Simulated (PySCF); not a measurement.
Computed magnetic data of one metal complex (SC-NEVPT2 in the d shell, PySCF, with spin-orbit coupling):

```csv
T / K,χT / cm³ K mol⁻¹,μeff / μB
2,0.884,2.66
5,0.886,2.66
10,0.889,2.67
20,0.894,2.67
30,0.900,2.68
50,0.911,2.70
75,0.925,2.72
100,0.939,2.74
150,0.967,2.78
200,0.995,2.82
250,1.023,2.86
300,1.052,2.90
```

Powder magnetisation at 2 K: 0.39 μB at 0.5 T, 0.74 μB at 1 T, 1.27 μB at 2 T, 1.57 μB at 3 T, 1.80 μB at 5 T, 1.86 μB at 7 T.

**Question.** Which of these complexes, all computed at model or optimised geometries, gave the data?
A. [Ti(NCH)5]2+ (d2, square pyramidal)
B. [Ti(NCH)6]2+ (d2, octahedral)
C. [Ni(H2O)6]2+ (d8, octahedral)
D. [TiBr4]2- (d2, tetrahedral)

**Answer.** D. [TiBr4]2- (d2, tetrahedral) has NEVPT2: 2S+1 = 3, 2.90 μB at 300 K, 2.67 μB at 10 K, 1.86 μB at 7 T. The others: [Ti(NCH)6]2+ (d2, octahedral) has NEVPT2: 2S+1 = 3, 2.98 μB at 300 K, 1.11 μB at 10 K, 0.46 μB at 7 T; [Ti(NCH)5]2+ (d2, square pyramidal) has NEVPT2: 2S+1 = 3, 2.95 μB at 300 K, 1.35 μB at 10 K, 0.43 μB at 7 T; [Ni(H2O)6]2+ (d8, octahedral) has NEVPT2: 2S+1 = 3, 3.25 μB at 300 K, 3.17 μB at 10 K, 2.22 μB at 7 T.

On [TiBr4]2-: The geometry is a model, and the complex may not exist in this form.

Timing: 4 timed runs behind this (inputs of 5 to 19 atoms) took 15 to 28 s of wall time each, on one thread of various Arm Neoverse and Intel Xeon processors. The hosts were shared with other jobs, which can slow a run.
